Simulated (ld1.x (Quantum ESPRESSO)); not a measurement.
Varying the PAW potential for uranium

Base potential:

ld1.x (Quantum ESPRESSO) 7.5 input, shortened:

```
&input
   title='U', zed=92., rel=1, dft='PBE', iswitch=3,
   config='[Rn] 5f3 6d1 7s2 7p0'
 /
 &inputp
   pseudotype=3, lpaw=.true., tm=.true., lloc=-1, rcloc=1.25,
   nlcc=.true., new_core_ps=.true., rcore=1.30,
   which_augfun='BESSEL', rmatch_augfun=0.90
 /
8
6S  1  0   2.00   0.00  2.50  2.80  0.0
7S  2  0   2.00   0.00  2.50  2.80  0.0
6P  2  1   6.00   0.00  3.55  3.85  0.0
7P  3  1   0.00   0.00  3.55  3.85  0.0
5D  3  2  10.00   0.00  1.20  1.60  0.0
6D  4  2   1.00   0.00  1.20  1.60  0.0
5F  4  3   3.00   0.00  1.40  1.65  0.0
5F  4  3   0.00   3.15  1.40  1.65  0.0
 &test
   configts(1)='5d10 5f3 6s2 6p6 6d1 7s2 7p0'
 /
```

Cutoffs, loose and tight: the cutoffs (Ry, on a coarse ladder) from which the occupation-weighted sum of valence levels, in a spherical-Bessel basis at the reference potential, stays within 10 and 1 mRy of its value at 400 Ry. They do not see the model core or the augmentation charge, which bear on the density cutoff. Test errors are all-electron minus pseudo excitation energies from the reference, over the configurations 5d10 5f3 6s2 6p6 6d1 7s1 7p0; 5d10 5f3 6s2 6p6 6d1 7s0 7p0; 5d10 5f3 6s2 6p6 6d0 7s0 7p0; 5d10 5f3 6s2 6p6 6d1 7s0 7p1; 5d10 5f3 6s2 6p6 6d2 7s0 7p0; 5d10 5f2 6s2 6p6 6d0 7s0 7p0; 5d10 5f3 6s2 6p6 6d1 7s1 7p1. A dash means not determined; rows that change the core or the reference have their own tests.

A true bound ghost makes a file unfit for plane-wave use even where its test errors are small: the radial tests pick states by their node count and pass the ghost by.

Cutoffs are not given where the Bessel-basis levels miss the radial ones by over 6 mRy, ghosts where they miss by over 20 mRy; a channel whose overlap is not positive is not tested.

| change | outcome | bound ghosts | largest test error (meV) |
| --- | --- | --- | --- |
| base | generated, overlap not positive | p (s, f not tested, overlap not positive) | test run stopped at test 1 of 7 (negative rho) |
| waves 6s (bound): rcut 1.82, rcutus 1.92 bohr; 7s (bound): rcut 1.82, rcutus 1.92 bohr | generated, overlap not positive | s, p (f not tested, overlap not positive) | test run stopped at test 1 of 7 (negative rho) |
| waves 6s (bound): rcut 2.02, rcutus 2.14 bohr; 7s (bound): rcut 2.02, rcutus 2.14 bohr | generated, overlap not positive | s, p (f not tested, overlap not positive) | test run stopped at test 1 of 7 (negative rho) |
| waves 6s (bound): rcut 2.36, rcutus 2.50 bohr; 7s (bound): rcut 2.36, rcutus 2.50 bohr | generated, overlap not positive | s, p (f not tested, overlap not positive) | test run stopped at test 3 of 7 (negative rho), 2 before it not solved |
| waves 6s (bound): rcut 2.50, rcutus 2.64 bohr; 7s (bound): rcut 2.50, rcutus 2.64 bohr | generated, overlap not positive | p (s, f not tested, overlap not positive) | test run stopped at test 2 of 7 (negative rho), 1 before it not solved |
| waves 6s (bound): rcut 2.50, rcutus 2.94 bohr; 7s (bound): rcut 2.50, rcutus 2.94 bohr | generated, overlap not positive | p (s, f not tested, overlap not positive) | test run stopped at test 1 of 7 (negative rho) |
| waves 6s (bound): rcut 2.50, rcutus 3.30 bohr; 7s (bound): rcut 2.50, rcutus 3.30 bohr | generated, overlap not positive | p (s, f not tested, overlap not positive) | test run stopped at test 1 of 7 (negative rho) |
| waves 6s (bound): rcut 2.50, rcutus 3.66 bohr; 7s (bound): rcut 2.50, rcutus 3.66 bohr | generated, overlap not positive | p (s, f not tested, overlap not positive) | test run stopped at test 1 of 7 (negative rho) |
| waves 6s (bound): rcut 2.50, rcutus 3.98 bohr; 7s (bound): rcut 2.50, rcutus 3.98 bohr | generated, overlap not positive | p (s, f not tested, overlap not positive) | test run stopped at test 1 of 7 (negative rho) |
| waves 6s (bound): rcut 2.50, rcutus 4.22 bohr; 7s (bound): rcut 2.50, rcutus 4.22 bohr | generated, overlap not positive | p (s, f not tested, overlap not positive) | test run stopped at test 1 of 7 (negative rho) |

Reading the sweep of the s radius (base included, trends over the rows without a ghost): Bound ghosts are found at 1.92, 2.14, 2.5, 2.64, 2.8, 2.94, 3.3, 3.66, 3.98, 4.22 bohr.

Timing: 10 timed runs behind this took 1.7 to 3.4 s of wall time each (median 1.8 s), on one thread (processor not recorded).
